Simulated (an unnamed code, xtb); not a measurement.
# Two structures of CH5LiOSi2

Structure I is a singlet given by its coordinates and structure II is a singlet given by its coordinates. Both are isolated molecules in the gas phase, relaxed with PBE0-D3(BJ)/def2-SVP.

I (Å):

```xyz
10

C     0.3082    0.4290   -1.2797
Li   -2.7842   -0.8094   -1.9385
O    -2.1273    0.4192   -2.9078
Si   -0.2432   -0.8768   -0.1518
Si   -0.6765    0.9871   -2.5835
H     1.2969    0.8781   -1.1299
H    -0.4391   -0.5153    1.2926
H    -1.6510   -1.3491   -0.5547
H     0.5265   -2.1663   -0.1465
H    -0.1869    2.0631   -3.4893
```

Close contacts (Å): C1–Si4 1.81, C1–Si5 1.73, Li2–O3 1.70, Li2–Si5 2.84, O3–Si5 1.59, C1–H6 1.10, Li2–H8 1.87, Si4–H7 1.50, Si4–H8 1.54, Si4–H9 1.50, Si5–H10 1.49.

II (Å):

| atom | x (Å) | y (Å) | z (Å) |
| --- | --- | --- | --- |
| C | -0.1928 | -2.7497 | -0.2071 |
| Li | -3.1212 | -1.7792 | 1.8910 |
| O | -1.9463 | -1.1088 | 0.7925 |
| Si | -2.1392 | -2.8079 | -0.0457 |
| Si | -0.3288 | -0.9594 | 0.3113 |
| H | -2.5048 | -2.3699 | -1.4586 |
| H | 0.3255 | -3.3933 | 0.5203 |
| H | 0.2128 | -2.9332 | -1.2124 |
| H | 0.5130 | -0.4831 | 1.4586 |
| H | -0.1890 | 0.0188 | -0.8099 |

Close contacts (Å): C1–Si4 1.95, C1–Si5 1.87, Li2–O3 1.74, Li2–Si4 2.40, O3–Si4 1.90, O3–Si5 1.69, C1–H7 1.10, C1–H8 1.10, Si4–H6 1.52, Si5–H9 1.50, Si5–H10 1.49.

Which of the two would you expect CCSD(T)/def2-SVP + ΔMP2/def2-TZVPP electronic energies to favour?

Structure II; the calculation gives E(II) − E(I) = −0.294 eV.

Level by level:

| level | geometry | E(II) − E(I) (eV) | departure from the last row (eV) | job, with rough time for the two |
| --- | --- | --- | --- | --- |
| PBE0-D3(BJ)/def2-SVP | PBE0-D3(BJ)/def2-SVP | −0.543 | −0.249 | optimisation, 43 s |
| HF/def2-SVP | PBE0-D3(BJ)/def2-SVP | −0.403 | −0.109 | part of the CCSD(T) run |
| MP2/def2-SVP | PBE0-D3(BJ)/def2-SVP | −0.375 | −0.081 | part of the CCSD(T) run |
| CCSD(T)/def2-SVP | PBE0-D3(BJ)/def2-SVP | −0.438 | −0.144 | single point |
| CCSD(T)/def2-SVP + ΔMP2/def2-TZVPP | PBE0-D3(BJ)/def2-SVP | −0.294 |  | single point, 17 s |

None of the levels shown reverses the order. The largest departure from CCSD(T)/def2-SVP + ΔMP2/def2-TZVPP is that of PBE0-D3(BJ)/def2-SVP, 0.249 eV. Levels run at GFN2-xTB geometries aren't shown. The last row adds to CCSD(T) the change of the MP2 difference between the two basis sets, here +0.144 eV, a large step that makes the value less sure.

With harmonic frequencies from PBE0-D3(BJ)/def2-SVP (ideal gas, rigid rotor, one conformer each, 298.15 K, 1 atm): the zero-point term adds +0.097 eV; ΔH is −0.218 and ΔG −0.162 eV.

The correlated steps freeze 12 core orbitals; the last core shell of Li is correlated, in a basis made for valence electrons. Mirror images aren't counted in ΔG. Codes used: unnamed code; the last row on 2 threads of Arm Neoverse V2 on a shared host.

Cost: 14 timed runs behind this (inputs of 10 atoms), on 2 threads of Arm Neoverse V2. The machines were shared with other jobs. The unnamed code was a development build.
